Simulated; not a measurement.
The numbers below are computed, except where a source is named.
Ionisation ladder of holmium, from Ho22+ to Ho43+. Each ion is in the ground configuration listed by NIST, and IE = E(next ion) - E(this ion). Level of theory: scalar-relativistic Kohn-Sham, PBE, spin-unpolarised, spherical densities, point nucleus (a radial shooting solver on a logarithmic mesh with Libxc functionals).

| species | configuration | E (hartree) | IE, Delta-SCF (eV) | -e(HOMO) (eV) | HOMO | <r> HOMO (bohr) | IE, NIST (eV) | kind | error (eV) |
|---|---|---|---|---|---|---|---|---|---|
| Ho22+ | [Kr] 4d9 | -12423.7542 | 762.16 | 741.53 | 4d | 0.529 | 755 | theory | +7.2 |
| Ho23+ | [Kr] 4d8 | -12395.7454 | 804.53 | 783.60 | 4d | 0.524 | 797 | theory | +7.5 |
| Ho24+ | [Kr] 4d7 | -12366.1794 | 847.53 | 826.30 | 4d | 0.519 | 842 | theory | +5.5 |
| Ho25+ | [Kr] 4d6 | -12335.0332 | 891.15 | 869.62 | 4d | 0.513 | 885 | theory | +6.2 |
| Ho26+ | [Kr] 4d5 | -12302.2838 | 935.38 | 913.56 | 4d | 0.508 | 929 | theory | +6.4 |
| Ho27+ | [Kr] 4d4 | -12267.9091 | 980.21 | 958.10 | 4d | 0.504 | 985 | theory | -4.8 |
| Ho28+ | [Kr] 4d3 | -12231.8871 | 1025.6 | 1003.2 | 4d | 0.499 | 1029 | theory | -3.4 |
| Ho29+ | [Kr] 4d2 | -12194.1963 | 1071.6 | 1048.9 | 4d | 0.494 | 1077 | theory | -5.4 |
| Ho30+ | [Kr] 4d1 | -12154.8158 | 1118.1 | 1095.2 | 4d | 0.489 | 1122 | theory | -3.9 |
| Ho31+ | [Kr] | -12113.7250 | 1319.1 | 1296.1 | 4p | 0.483 | 1300 | theory | +19.1 |
| Ho32+ | [Ar] 3d10 4s2 4p5 | -12065.2501 | 1366.6 | 1343.4 | 4p | 0.480 | 1346 | theory | +20.6 |
| Ho33+ | [Ar] 3d10 4s2 4p4 | -12015.0285 | 1414.4 | 1391.1 | 4p | 0.476 | 1395 | theory | +19.4 |
| Ho34+ | [Ar] 3d10 4s2 4p3 | -11963.0493 | 1462.5 | 1439.1 | 4p | 0.473 | 1443 | theory | +19.5 |
| Ho35+ | [Ar] 3d10 4s2 4p2 | -11909.3033 | 1510.8 | 1487.3 | 4p | 0.470 | 1545 | theory | -34.2 |
| Ho36+ | [Ar] 3d10 4s2 4p1 | -11853.7830 | 1559.2 | 1535.6 | 4p | 0.467 | 1598 | theory | -38.8 |
| Ho37+ | [Ar] 3d10 4s2 | -11796.4826 | 1731.1 | 1706.7 | 4s | 0.454 | 1719 | theory | +12.1 |
| Ho38+ | [Ar] 3d10 4s1 | -11732.8671 | 1781.4 | 1756.7 | 4s | 0.451 | 1774 | semi-emp. | +7.8 |
| Ho39+ | [Ar] 3d10 | -11667.4020 | 3036.1 | 2981.6 | 3d | 0.201 | 3018 | theory | +18.1 |
| Ho40+ | [Ar] 3d9 | -11555.8263 | 3149.0 | 3093.7 | 3d | 0.199 | 3125 | theory | +24.0 |
| Ho41+ | [Ar] 3d8 | -11440.1045 | 3263.3 | 3207.3 | 3d | 0.198 | 3238 | theory | +25.3 |
| Ho42+ | [Ar] 3d7 | -11320.1815 | 3379.1 | 3322.3 | 3d | 0.196 | 3359 | theory | +20.1 |
| Ho43+ | [Ar] 3d6 | -11196.0031 | 3496.3 | 3438.9 | 3d | 0.194 | 3476 | theory | +20.3 |

Reference values: NIST Atomic Spectra Database (exp. = measured, semi-emp. = semi-empirical, theory = theoretical value adopted there). Errors are taken from the NIST values before rounding. The ionisation energy per charge of the ion left behind rises most, in proportion, at Ho39+ ([Ar] 3d10), from 45.677 to 75.903 eV. Spin polarisation and multiplet splitting are left out, so open shells lie too high by an amount that depends on their filling. Spin-orbit splitting is averaged out at the scalar-relativistic level.

Beside tabulated values, note that spin-unpolarised runs miss the spin-polarisation part of the exchange energy of open shells.

Timing: 23 timed runs behind this took 0.08 to 0.12 s of wall time each (median 0.11 s), on one thread (processor not recorded).
